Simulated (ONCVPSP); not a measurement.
Lr: ONCV pseudisation with PBE, scalar-relativistic reference atom.

ONCVPSP 4.0.1 input, shortened (lines: element, Z, core and valence counts, functional; n l f; lmax; l rc ep ncon nbas qcut; lloc lpopt rc5 dvloc0; l nproj debl; icmod fcfact rcfact), PBE, scalar-relativistic:

```
  Lr 103.00   13    6        4      upf
    1    0    2.00
    2    0    2.00
    2    1    6.00
    3    0    2.00
    3    1    6.00
    3    2   10.00
    4    0    2.00
    4    1    6.00
    4    2   10.00
    4    3   14.00
    5    0    2.00
    5    1    6.00
    5    2   10.00
    5    3   14.00
    6    0    2.00
    6    1    6.00
    6    2    1.00
    7    0    1.00
    7    1    1.00
    3
    0    2.25    0.00    4    7    7.10
    1    2.80    0.00    5    8    4.20
    2    4.00    0.00    3    8    4.00
    3    0.90    0.00    4    7   10.60
    4    5    0.60   -1.00
    0    2    3.80
    1    2    2.70
    2    1    2.60
    3    1    3.30
    3    5.75    1.55
```

Estimate the cutoffs (Ha) at which the residual kinetic energy of the hardest occupied pseudo-wave falls to 1 and 0.1 mHa per electron.

243 Ha and 284 Ha.

What does a ghost test show?

Ghosts flagged at negative energy: s at -1339.5 eV, s at -147.5 eV, p at -811.7 eV, d at -471.5 eV; GHOST(+) flagged for p at 55.6 eV, d at 120.9 eV. A true bound ghost makes a file unfit for plane-wave use.

Which valence shell sets the plane-wave cutoff?

5f: 243 Ha for 1 mHa per electron, against 14 Ha for 6s.

Tests: 5f14 6s2 6p6 6d0 7s2 7p1; 5f14 6s2 6p6 6d0 7s2 7p0; 5f14 6s2 6p6 6d0 7s1 7p0; 5f13 6s2 6p6 6d1 7s2 7p1. Which has the largest error in its energy relative to the reference configuration, and how large is it?

5f13 6s2 6p6 6d1 7s2 7p1, with +64 meV (all-electron minus pseudo) on +9.79 eV.

Time and hardware: the ONCVPSP run behind this needed 6.1 s (wall time) on one thread (processor not recorded).
